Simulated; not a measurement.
Consider the cleavage of the B–P bond: `PBS` + ethanol → `CCOBS` + PH₃.

Isolated molecules relaxed with PBE0-D4/def2-TZVP; ΔE leaves out vibrations. CBS: MP2 limit from def2 TZ/QZ plus the TZ coupled-cluster correction, frozen cores. This one scheme is used for every species. Functionals use def2-TZVPP. Each species was taken in one conformer, which may not be the lowest.

Is it downhill or uphill in electronic energy at CCSD(T)/CBS, and by how much? (Best estimate.)

Computed: Downhill: ΔE = -106.6 kJ/mol.

What do these levels give: ωB97M-V, B2PLYP, CCSD/def2-TZVPP, CCSD(T)/def2-TZVPP, SCS-MP2/def2-QZVPP, HF/CBS(def2)? (Best estimate.)

The calculation gave: ωB97M-V -112.4, B2PLYP -112.1, CCSD/def2-TZVPP -112.5, CCSD(T)/def2-TZVPP -110.4, SCS-MP2/def2-QZVPP -111.6, HF/CBS(def2) -124.2 kJ/mol.

Largest T1 diagnostic among the species: 0.016.

In def2-TZVPP, CCSD(T) changes the Hartree–Fock value by +12.9 kJ/mol (the triples alone add +2.0 kJ/mol) and MP2 changes it by +13.9 kJ/mol.

Wall times of runs on species here: PBE0-D4/def2-TZVP vibrational analysis (3 runs), 8.5 s to 2 min each. They ran on 2 threads of Intel Xeon at 2.5 GHz (where recorded). Some shared hosts; development build.
